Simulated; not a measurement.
Values are calculated unless marked as measured or tabulated.
All-electron atom: Mt in [Rn] 5f14 6d7 7s2 (a chosen configuration; the ground configuration is not known). Level of theory: Dirac Kohn-Sham, PBE, spin-unpolarised, spherical densities, finite nucleus; open shells fill j = l - 1/2 first; Fermi nuclear charge, rms radius 6.02 fm (estimated from 0.836 A^(1/3) + 0.57 fm) (a radial shooting solver on a logarithmic mesh with Libxc functionals).

Normalised radial functions P(r) = r R(r) (large component), r in bohr:

```
   r/bohr * 7s1/2 (the largest magnitude, 0.698, reaches the edge; | marks zero)
 0.000862                             | *
 0.001012                             | *
 0.001178                             | *
 0.001382                             | *
 0.001609                             | *
 0.001888                             | *
 0.002216                             | *
 0.002579                             | *
 0.003027                             | *
 0.003524                             | *
 0.004135                             | *
 0.004814                             | *
 0.005649                             | *
 0.006577                             | *
 0.007718                             |*
 0.009057                             |*
  0.01054                             *
  0.01237                            *|
   0.0144                            *|
   0.0169                           * |
  0.01968                          *  |
  0.02309                          *  |
  0.02688                          *  |
  0.03155                          *  |
  0.03702                           * |
   0.0431                            *|
  0.05058                             |*
  0.05888                             |  *
   0.0691                             |   *
  0.08044                             |    *
   0.0944                             |   *
   0.1099                             | *
    0.129                            *|
   0.1513                         *   |
   0.1762                       *     |
   0.2068                       *     |
   0.2407                          *  |
   0.2825                             | *
   0.3288                             |      *
   0.3859                             |        *
   0.4492                             |      *
   0.5272                             |*
   0.6186                       *     |
   0.7202                 *           |
   0.8452                *            |
   0.9839                   *         |
    1.155                           * |
    1.344                             |       *
    1.577                             |                *
    1.836                             |                       *
    2.155                             |                          *
    2.529                             |                          *
    2.944                             |                       *
    3.455                             |                  *
    4.022                             |             *
     4.72                             |        *
    5.495                             |    *
    6.448                             |  *
    7.507                             |*
    8.809                             *
```

7s1/2: eigenvalue -7.991 eV, 6 radial nodes at r = 0.0109, 0.0472, 0.123, 0.265, 0.542, 1.19 bohr, <r> = 2.71 bohr, 90 % of the charge inside 4.00 bohr.

Time and hardware: the run behind this took 0.16 s (wall time) on one thread (processor not recorded).
